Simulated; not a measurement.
Neutral actinium, configuration [Rn] 6d1 7s2 (the NIST ground configuration).

Calculated with a radial shooting solver on a logarithmic mesh with Libxc functionals: scalar-relativistic Kohn-Sham, r2SCAN, spin-polarised, spherical densities, finite nucleus; open shells are filled with parallel spins first (spin-orbit coupling, left out, can overturn this in heavy ions); meta-GGA in the generalised Kohn-Sham scheme; Fermi nuclear charge, rms radius 5.6697 fm.

Energy parts (eV):
total: -699184.10
kinetic: 810814.43
electron-nucleus: -1760032.32
Hartree: 262147.93
exchange-correlation: -12114.14

Orbitals (lengths in bohr, moments of r in powers of bohr; <r^-3> diverges for s and p1/2; r(90%) holds 90 % of the orbital's charge):
| orbital | occ. | eigenvalue (eV) | r(90%) | <1/r> | <r^-3> | <r> |
|---|---|---|---|---|---|---|
| 1s up | 1 | -107113.8 | 0.0265 | 115.7 | - | 0.01433 |
| 1s down | 1 | -107113.8 | 0.0265 | 115.7 | - | 0.01433 |
| 2s up | 1 | -19809.90 | 0.0939 | 27.27 | - | 0.06020 |
| 2s down | 1 | -19809.88 | 0.0939 | 27.27 | - | 0.06020 |
| 2p up | 3 | -16641.17 | 0.0909 | 23.16 | 41320 | 0.05562 |
| 2p down | 3 | -16641.16 | 0.0909 | 23.16 | 41320 | 0.05562 |
| 3s up | 1 | -4954.256 | 0.228 | 10.09 | - | 0.1552 |
| 3s down | 1 | -4954.254 | 0.228 | 10.09 | - | 0.1552 |
| 3p up | 3 | -4063.400 | 0.237 | 8.917 | 9917 | 0.1587 |
| 3p down | 3 | -4063.396 | 0.237 | 8.917 | 9917 | 0.1587 |
| 3d up | 5 | -3247.070 | 0.223 | 8.295 | 1131 | 0.1443 |
| 3d down | 5 | -3247.061 | 0.223 | 8.295 | 1131 | 0.1443 |
| 4s up | 1 | -1239.450 | 0.483 | 4.379 | - | 0.3376 |
| 4s down | 1 | -1239.440 | 0.483 | 4.379 | - | 0.3376 |
| 4p up | 3 | -946.9412 | 0.523 | 3.888 | 2555 | 0.3621 |
| 4p down | 3 | -946.9342 | 0.523 | 3.888 | 2555 | 0.3621 |
| 4d up | 5 | -636.8734 | 0.558 | 3.508 | 263.8 | 0.3772 |
| 4d down | 5 | -636.8639 | 0.558 | 3.508 | 263.8 | 0.3772 |
| 4f up | 7 | -303.8626 | 0.590 | 3.152 | 57.58 | 0.3789 |
| 4f down | 7 | -303.8507 | 0.590 | 3.152 | 57.58 | 0.3789 |
| 5s up | 1 | -266.9343 | 1.01 | 1.934 | - | 0.7161 |
| 5s down | 1 | -266.8898 | 1.01 | 1.934 | - | 0.7161 |
| 5p up | 3 | -178.8199 | 1.15 | 1.675 | 566.3 | 0.8053 |
| 5p down | 3 | -178.7789 | 1.15 | 1.675 | 566.2 | 0.8054 |
| 5d up | 5 | -81.8270 | 1.41 | 1.372 | 46.48 | 0.9609 |
| 5d down | 5 | -81.7977 | 1.41 | 1.371 | 46.46 | 0.9609 |
| 6s up | 1 | -41.6515 | 2.30 | 0.8121 | - | 1.613 |
| 6s down | 1 | -41.5560 | 2.29 | 0.8155 | - | 1.607 |
| 6p up | 3 | -20.9914 | 2.88 | 0.6479 | 87.10 | 1.987 |
| 6p down | 3 | -20.6330 | 2.84 | 0.6542 | 89.36 | 1.970 |
| 6d up | 1 | -2.4327 | 5.51 | 0.3696 | 2.989 | 3.506 |
| 6d down | 0 | -1.7637 | 5.79 | 0.3620 | 2.915 | 3.622 |
| 7s up | 1 | -4.2135 | 6.25 | 0.2910 | - | 4.310 |
| 7s down | 1 | -3.7590 | 6.57 | 0.2774 | - | 4.498 |

The highest occupied level is 6d up at -2.433 eV. Spin moment in Bohr magnetons: 1. For comparison, the ionisation energy in NIST's Atomic Spectra Database is 5.380 eV (measured). In exact Kohn-Sham theory the highest level is minus the ionisation energy, but local and semilocal functionals leave it too shallow, through self-interaction and a potential that decays too fast; potentials with the right tail come closer. The spin density at the nucleus is 5.66 e/bohr^3 (1s 0.12, 2s -0.36, 3s 0.01, 4s 0.45, 5s -0.29, 6s -9.34, 7s 15.06). The electron density at the nucleus is 5.308e+06 e/bohr^3 (large components only).

Cost: the run behind this took 0.3 s on one thread (processor not recorded).
